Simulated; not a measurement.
Input (SVWN5/def2-TZVPD):

Input:
```yaml
crystal:
  periodic: [false, false, false]
  atoms:
    - {symbol: W, position_ang: [-0.00000000, -0.00000000, -0.12789373]}
    - {symbol: C, position_ang: [0.00000000, 0.00000000, 1.57735606]}
basis:
  gaussian:
    orbitals: def2-TZVPD
hamiltonian:
  xc: {name: SVWN5}
total_charge: -1
magnetization: {spin_polarized: true, initial_magnetization: 1}
```

Output:

```
Functional definition: SVWN5
integrals: 0.01 GiB planned
520 factors; their error is unknown
mean field: 0.20 GiB planned
mean field evaluation 1: about -2835.4877 eV, gradient 4.8e1 eV
mean field evaluation 2: about -2679.2066 eV, gradient 1.5e2 eV
mean field evaluation 4: about -2843.7073 eV, gradient 2.1e1 eV
mean field evaluation 8: about -2845.8827 eV, gradient 4.8e-1 eV
mean field evaluation 16: about -2845.8790 eV, gradient 2.7e-4 eV
mean field evaluation 32: about -2844.7261 eV, gradient 1.2e-1 eV
mean field evaluation 64: about -2845.8589 eV, gradient 5.7e-1 eV
mean field evaluation 96: about -2842.0006 eV, gradient 1.6e1 eV
mean field evaluation 128: about -2845.8799 eV, gradient 3.2e-3 eV
mean field -2845.87901408 eV, -104.5841247612 hartree, gradient 8.4e-6 eV, S^2 0.760038; 5 other end points of the search recorded, 0 dependent functions left out
reference -2845.87904382 eV, -104.5841258541 hartree; 11, 10 occupied and 69, 70 virtual orbitals, 520 factors
Total energy: -2845.87904382 eV, -104.5841258541 hartree
```
